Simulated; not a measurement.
Basis sets compared for C₂₄H₃₄N. Total charge 0; doublet. Geometry r2SCAN-D4/def2-SVP. The program on 4 threads of AMD EPYC 7R13 on a shared host and a share (37 GiB) of an NVIDIA H100 80GB HBM3; times are rough, and most runs start from earlier orbitals.

```xyz
59

C     1.059    0.160   -1.279
C     3.105   -2.231    0.664
C    -1.278    0.643   -2.292
C     0.719   -1.975   -0.057
C    -0.220    2.413   -1.187
C     1.777   -0.147    1.081
C    -2.319    2.947   -2.509
C    -3.407    1.171   -1.101
C    -2.347    2.942    0.005
C    -1.167   -2.094    1.694
C    -0.023   -0.126    2.924
C     1.266   -2.229    2.371
C     0.013   -0.179   -2.359
C     1.135    1.696   -1.193
C    -1.000    2.145   -2.487
C     2.080   -2.606   -0.418
C     3.183   -0.699    0.766
N     0.805   -0.501    0.025
C     2.641   -2.802    2.012
C    -1.959    0.680   -0.903
C     0.234   -2.568    1.282
C    -1.240    1.880   -0.153
C     1.322   -0.694    2.450
C    -3.182    2.681   -1.255
C    -1.192   -0.690    2.192
H     2.040   -0.177   -1.680
H     4.097   -2.644    0.405
H    -1.973    0.254   -3.058
H    -0.030   -2.239   -0.818
H    -0.037    3.492   -1.036
H     1.814    0.949    1.167
H    -2.892    2.684   -3.417
H    -2.090    4.026   -2.580
H    -3.898    0.702   -1.970
H    -4.032    0.969   -0.214
H    -1.944    3.966    0.068
H    -2.957    2.765    0.908
H    -1.873   -2.222    0.853
H    -1.533   -2.791    2.483
H    -0.014    0.978    2.857
H    -0.106   -0.345    4.015
H     0.928   -2.638    3.343
H     0.489    0.022   -3.336
H    -0.223   -1.254   -2.369
H     1.690    2.036   -2.086
H     1.742    2.024   -0.335
H    -0.405    2.357   -3.396
H     2.418   -2.259   -1.410
H     1.975   -3.703   -0.487
H     3.569   -0.267   -0.173
H     3.888   -0.402    1.563
H     2.588   -3.904    1.959
H     3.371   -2.551    2.803
H    -1.876   -0.271   -0.360
H     0.202   -3.665    1.145
H    -0.774    1.572    0.792
H     2.099   -0.398    3.178
H    -4.117    3.266   -1.297
H    -2.143   -0.148    2.210
```

Single mean-field runs in def2-SVP, def2-TZVP are fitted with def2-universal-jkfit.

Binding counts from free atoms (C triplet, N quartet, H doublet) in the same basis, without a counterpoise term.

| level | functions | energy (Eh) | HOMO (eV) | LUMO (eV) | binding per atom (eV) | wall time |
| --- | --- | --- | --- | --- | --- | --- |
| PBE-D4/def2-SVP | 520 | -987.8170 | -3.34 | -1.51 | 4.78 | 4.1 s |
| PBE0-D4/def2-SVP | 520 | -987.9906 | -4.69 | -0.30 | 4.73 | 6 s |

(1) Estimate the rows for PBE-D4/def2-TZVP, PBE0-D4/def2-TZVP (with forces).

Results:

(1) 
```json
{"level": "PBE-D4/def2-TZVP", "functions": "979", "energy (Eh)": "-988.8326", "HOMO (eV)": "-3.41", "LUMO (eV)": "-1.65", "binding per atom (eV)": "4.71", "wall time": "7.5 s"}
{"level": "PBE0-D4/def2-TZVP (with forces)", "functions": "979", "energy (Eh)": "-988.9906", "HOMO (eV)": "-4.72", "LUMO (eV)": "-0.44", "binding per atom (eV)": "4.65", "wall time": "9.5 s"}
```
